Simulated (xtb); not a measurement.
C₄H₁₀As (SMILES CC(C)(C)[AsH]), doublet, at a GFN2-xTB geometry; xtb 6.7.1 with GFN2-xTB.

The xtb input:
```
$ xtb mol.xyz --gfn 2 --uhf 1 --opt --json

# file mol.xyz
15

C     -0.65911619     1.09436403     1.46604525
C     -0.60916152    -0.09829402     0.51516380
C     -0.38792113    -1.37923427     1.31475682
C     -1.92537686    -0.19577019    -0.25048770
As     0.88882619     0.14725814    -0.81441919
H     -1.47490778     0.98134445     2.18134341
H     -0.81725212     2.02143534     0.91361389
H      0.27335126     1.18144945     2.02371469
H     -0.34948175    -2.24514678     0.65266427
H     -1.19935885    -1.53196591     2.02762614
H      0.54863950    -1.32948309     1.87014285
H     -1.90795456    -1.04277883    -0.93747161
H     -2.10028033     0.71144447    -0.83018107
H     -2.76390177    -0.32954047     0.43357062
H      1.94933619     0.19732951     0.26794118
```

### Question
What does xtb print? Leave out banner, timings and long lists.

### Answer

```
   ID    Z sym.   atoms
    1    6 C      1-4
    2   33 As     5
    3    1 H      6-15

           -------------------------------------------------
          |                Calculation Setup                |
           -------------------------------------------------

           -------------------------------------------------
          |                 G F N 2 - x T B                 |
           -------------------------------------------------

          ...................................................
          :                      SETUP                      :
          :.................................................:
          :  # basis functions                  36          :
          :  # atomic orbitals                  35          :
          :  # shells                           21          :
          :  # electrons                        31          :
          :  max. iterations                   250          :
          :  Hamiltonian                  GFN2-xTB          :
          :  restarted?                      false          :
          :  GBSA solvation                  false          :
          :  PC potential                    false          :
          :  electronic temp.          300.0000000     K    :
          :  accuracy                    1.0000000          :
          :  -> integral cutoff          0.2500000E+02      :
          :  -> integral neglect         0.1000000E-07      :
          :  -> SCF convergence          0.1000000E-05 Eh   :
          :  -> wf. convergence          0.1000000E-03 e    :
          :  Broyden damping             0.4000000          :
          :  net charge                          0          :
          :  unpaired electrons                  1          :
          ...................................................

 iter      E             dE          RMSdq      gap      omega  full diag
   1    -16.1366975 -0.161367E+02  0.393E+00    4.20       0.0  T
   2    -16.1752404 -0.385429E-01  0.344E+00    3.89       1.0  T
   3    -16.1831391 -0.789872E-02  0.203E+00    4.02       1.0  T
   4    -16.1834456 -0.306519E-03  0.639E-01    4.12       1.0  T
   5    -16.1840927 -0.647094E-03  0.304E-01    4.14       1.0  T
   6    -16.1840216  0.711320E-04  0.281E-01    4.11       1.0  T
   7    -16.1840635 -0.419943E-04  0.111E-01    4.14       1.0  T
   8    -16.1841116 -0.480425E-04  0.936E-03    4.13       2.8  T
   9    -16.1841117 -0.115161E-06  0.286E-03    4.12       9.0  T
[...]
         :: total energy             -15.982295821010 Eh    ::
 * total energy  :   -15.9822958 Eh     change       -0.3069545E-11 Eh
   *** GEOMETRY OPTIMIZATION CONVERGED AFTER 1 ITERATIONS ***
         :: total energy             -15.982295821013 Eh    ::
[...]

 Mol. C6AA /au·bohr⁶  :       2508.478560
 Mol. C8AA /au·bohr⁸  :      83523.633397
 Mol. α(0) /au        :         80.844191

Wiberg/Mayer (AO) data.
largest (>0.10) Wiberg bond orders for each atom

 ---------------------------------------------------------------------------
     #   Z sym  total        # sym  WBO       # sym  WBO       # sym  WBO
 ---------------------------------------------------------------------------
     1   6 C    3.997 --     2 C    1.007     8 H    0.981     7 H    0.981
                             6 H    0.979
     2   6 C    3.981 --     4 C    1.013     1 C    1.007     3 C    1.007
                             5 As   0.951
     3   6 C    3.997 --     2 C    1.007    11 H    0.981     9 H    0.981
                            10 H    0.979
     4   6 C    3.997 --     2 C    1.013    14 H    0.982    12 H    0.980
                            13 H    0.980
     5  33 As   2.079 --    15 H    0.986     2 C    0.951
     6   1 H    0.999 --     1 C    0.979
     7   1 H    0.999 --     1 C    0.981
     8   1 H    0.999 --     1 C    0.981
     9   1 H    0.999 --     3 C    0.981
    10   1 H    0.999 --     3 C    0.979
    11   1 H    0.999 --     3 C    0.981
    12   1 H    0.999 --     4 C    0.980
    13   1 H    0.999 --     4 C    0.980
    14   1 H    0.999 --     4 C    0.982
    15   1 H    0.998 --     5 As   0.986
 ---------------------------------------------------------------------------

Topologies differ in total number of bonds
Writing topology from bond orders to xtbtopo.mol

molecular dipole:
                 x           y           z       tot (Debye)
 q only:        0.046       0.017      -0.198
   full:       -0.307      -0.057       0.378       1.247
molecular quadrupole (traceless):
                xx          xy          yy          xz          yz          zz
 q only:       -0.578      -0.064       0.159      -0.280      -0.046       0.419
  q+dip:       -0.420      -0.237       0.877       1.476       0.246      -0.457
   full:       -0.140      -0.207       1.116       1.072       0.248      -0.976

optimized geometry written to: xtbopt.xyz

           -------------------------------------------------
          | TOTAL ENERGY              -15.982295821013 Eh   |
          | GRADIENT NORM               0.000039078874 Eh/α |
          | HOMO-LUMO GAP               4.124397576833 eV   |
           -------------------------------------------------

normal termination of xtb
```
